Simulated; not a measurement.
Values are calculated unless marked as measured or tabulated.
Ionisation of the radium ion Ra+, [Rn] 7s1, to [Rn] as the strength of local exchange is varied. Level of theory: scalar-relativistic Kohn-Sham, Slater X-alpha exchange (alpha = 2/3 is LDA exchange), no correlation, spin-polarised, spherical densities, finite nucleus; open shells are filled with parallel spins first (spin-orbit coupling, left out, can overturn this in heavy ions); Fermi nuclear charge, rms radius 5.7211 fm (a radial shooting solver on a logarithmic mesh with Libxc functionals).

| alpha | E(Ra+) (hartree) | exchange (hartree) | IE (eV) | -e of the level emptied (eV) | <r> of it (bohr) |
|---|---|---|---|---|---|
| 0.667 | -24940.9869 | -414.2243 | 9.813 | 7.572 (7s) | 4.346 |
| 0.689 | -24954.7512 | -428.1210 | 9.936 | 7.701 (7s) | 4.320 |
| 0.784 | -25014.2746 | -488.3011 | 10.478 | 8.267 (7s) | 4.212 |
| 0.938 | -25111.0639 | -586.4473 | 11.384 | 9.223 (7s) | 4.050 |
| 1.038 | -25174.1120 | -650.5700 | 11.991 | 9.869 (7s) | 3.953 |

NIST Atomic Spectra Database: 10.147 eV (measured). The Delta-SCF value meets it near alpha = 0.73.

Run times: 10 timed runs behind this took 0.28 to 0.32 s of wall time each (median 0.3 s), on one thread (processor not recorded).
